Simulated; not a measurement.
All-electron atom: Np2+ in [Rn] 5f4 7p1 (not the ground configuration). All-electron calculation, Dirac Kohn-Sham, OLYP, spin-unpolarised, spherical densities, finite nucleus; open shells fill j = l - 1/2 first; Fermi nuclear charge, rms radius 5.7436 fm. Program: a radial shooting solver on a logarithmic mesh with Libxc functionals.

Spin-orbit splittings of the eigenvalues, e(l+1/2) - e(l-1/2), with zeta = 2 splitting/(2l+1) and mean radii in bohr:

shell,occ.,splitting (eV),zeta (eV),<r> j=l-1/2,<r> j=l+1/2
2p,6,4038,2692,0.04494,0.05530
3p,6,933.2,622.1,0.1359,0.1545
3d,10,188.5,75.40,0.1331,0.1386
4p,6,244.9,163.3,0.3125,0.3492
4d,10,44.97,17.99,0.3454,0.3563
4f,14,11.85,3.385,0.3444,0.3498
5p,6,58.83,39.22,0.6785,0.7577
5d,10,8.764,3.506,0.8459,0.8739
5f,4,1.002,0.2864,1.340,1.375
6p,6,9.876,6.584,1.593,1.813
7p,1,1.360,0.9065,4.069,4.555

Run time: the calculation behind this needed 0.21 s on one thread (processor not recorded).
